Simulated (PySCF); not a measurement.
Compound: C6H8P2.
SMILES: `CCc1ccpcp1`

The closed-shell SCF was solved with PySCF and density fitting under several settings on one GFN2-xTB geometry (grid level 2 and gas phase unless stated).

```tsv
settings	basis functions	SCF cycles	E (Eh)	HOMO (eV)	LUMO (eV)	dipole (D)
PBE0/pcSseg-1	190	14	-915.5378	-7.07	-1.96	1.96
PBE0/def2-SVPD	232	14	-915.2304	-7.03	-1.95	1.93
PBE0/pcSseg-1, energy threshold 1e-08 Eh	190	9	-915.5378	-7.07	-1.96	1.96
PBE0/pcSseg-1, energy threshold 1e-11 Eh	190	13	-915.5378	-7.07	-1.96	1.96
```

Problem. Estimate the row for these settings: PBE0/MINI, grid level 3.

Solution. 
```csv
settings,basis functions,SCF cycles,E (Eh),HOMO (eV),LUMO (eV),dipole (D)
"PBE0/MINI, grid level 3",56,13,-910.1770,-8.55,-3.29,1.03
```

Problem. Over all rows, what range does the HOMO–LUMO gap span?

Solution. From 5.08 eV (PBE0/def2-SVPD) to 5.26 eV (PBE0/MINI, grid level 3).

Problem. And the dipole moment?

Solution. From 1.03 D to 1.96 D; the largest is 1.90 times the smallest, and the median is 1.96 D.

Problem. Compare two rows with the functional PBE0: PBE0/pcSseg-1, energy threshold 1e-11 Eh and PBE0/def2-SVPD. Which energy is lower, and by how much?

Solution. PBE0/pcSseg-1, energy threshold 1e-11 Eh (190 functions) lies 0.3074 Eh or 193 kcal/mol below PBE0/def2-SVPD (232 functions). The smaller set gives the lower energy; the two sets aren't nested, so the variational bound doesn't order them by size.

Cycle counts include a coarse-grid stage where the run had one.

Conformer computed: `[CH3:1][CH2:2][c:3]1[cH:4][cH:5][p:6][cH:7][p:8]1`: C1–C2–C3–C4 -86°.

One conformer stands for the species.

Wall-clock times with 16 atoms in the input: PBE0/MINI NMR shielding, 6.2 s; PBE0/pcSseg-1 NMR shielding (3 runs), 20 to 50 s each; TDDFT PBE0/def2-SVPD, 50 s. They ran on one thread of Arm Neoverse V2 or Intel Xeon Platinum 8375C (where recorded). The times give a sense of scale, and aren't a controlled comparison. Some hosts were shared, so the times are rough.
